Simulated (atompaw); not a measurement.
# Reading a pseudo-wave (Th (Z = 90))

Columns: radius, all-electron u(r) and pseudo u(r) of the 7s shell (level -9.46 eV) of thorium in the configuration [Xe] 4f14 5d10 5f0 6s2 6p6 6d2 7s1 7p0; PBE, scalar-relativistic, PAW (atompaw) scheme, atompaw 4.2.0.5.

```tsv
r (bohr)	all-electron	pseudo
0.115	0.1008	-0.0931
0.231	-0.1277	-0.1830
0.346	-0.0430	-0.2642
0.462	0.1498	-0.3349
0.577	0.2012	-0.3908
0.692	0.1188	-0.4305
0.808	-0.0226	-0.4527
0.923	-0.1580	-0.4564
1.038	-0.2559	-0.4420
1.154	-0.3066	-0.4101
1.269	-0.3120	-0.3626
1.385	-0.2807	-0.3010
1.500	-0.2228	-0.2286
1.615	-0.1474	-0.1479
1.731	-0.0615	-0.0610
1.846	0.0270	0.0273
1.962	0.1153	0.1153
2.077	0.1983	0.1983
2.192	0.2748	0.2748
2.308	0.3440	0.3440
2.423	0.4041	0.4041
2.538	0.4556	0.4556
2.654	0.4991	0.4991
2.769	0.5341	0.5341
2.885	0.5619	0.5619
3.000	0.5825	0.5825
```

Question: How many radial nodes do the two functions have?

Answer: The all-electron 7s function has n − l − 1 = 6 (the table is too coarse to show those close to the nucleus); the pseudo-wave has 1, since 1 lower shell of the same l stays in the valence.

Question: At about which radius was the pseudo-wave matched?

Answer: 2.00 bohr. The columns agree to 0.0005 from 1.85 bohr on; several derivatives are matched, so the curves merge somewhat inside the radius.

Question: Is the pseudo-wave norm-conserving?

Answer: No, it belongs to a PAW set: the norm inside the radius is not constrained, and the difference is carried by the augmentation charge.

Timing: the atompaw run behind this took 15 s (wall time) on one thread (processor not recorded).
